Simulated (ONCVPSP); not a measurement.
PW91 ONCV dataset for polonium (Po), scalar-relativistic all-electron reference.

The input file (ONCVPSP 4.0.1):

```
# ATOM AND REFERENCE CONFIGURATION
# atsym  z   nc   nv     iexc    psfile
  Po 84.00   12    3  -109134      upf
#
#   n    l    f
    1    0    2.00
    2    0    2.00
    2    1    6.00
    3    0    2.00
    3    1    6.00
    3    2   10.00
    4    0    2.00
    4    1    6.00
    4    2   10.00
    4    3   14.00
    5    0    2.00
    5    1    6.00
    5    2   10.00
    6    0    2.00
    6    1    2.00
#
# PSEUDOPOTENTIAL AND OPTIMIZATION
# lmax
    2
#
#   l,   rc,      ep,       ncon, nbas, qcut
    0    1.50    0.00    4    7    5.50
    1    2.25    0.00    3    5    3.50
    2    1.40    0.00    4    9   13.60
#
# LOCAL POTENTIAL
# lloc, lpopt,  rc(5),   dvloc0
    4    3    0.95    2.00
#
# VANDERBILT-KLEINMAN-BYLANDER PROJECTORs
# l, nproj, debl
    0    2    0.90
    1    2    1.60
    2    2    3.70
#
# MODEL CORE CHARGE
# icmod, fcfact, rcfact
    0    0.00    0.00
#
# LOG DERIVATIVE ANALYSIS
# epsh1, epsh2, depsh
   -3.00    5.00    0.02
#
# OUTPUT GRID
# rlmax, drl
    6.00    0.01
#
# TEST CONFIGURATIONS
# ncnf
    4
# nvcnf
#   n    l    f
    3
    5    2   10.00
    6    0    2.00
    6    1    4.00
#
    3
    5    2   10.00
    6    0    2.00
    6    1    3.00
#
    3
    5    2   10.00
    6    0    2.00
    6    1    1.00
#
    3
    5    2   10.00
    6    0    1.00
    6    1    5.00
#
```

Command:

```bash
oncvpsp.x < Po.dat > Po.out
```

Output (shortened: citation, most of the input echo, consistency checks and plot data are left out):

```
ONCVPSP  (Optimized Norm-Conservinng Vanderbilt PSeudopotential)
scalar-relativistic version 4.0.1

test_data: must have ncon+3 <= nbas <= ncon+5, l=   1
 for nproj=2
ERROR: test_data found   1 ERROR; stopping
```

The run stopped because the input breaks a rule of the program on the basis size: nbas must lie between ncon + 3 and ncon + 5.

The run took about 0.01 s on one core of a shared server CPU.
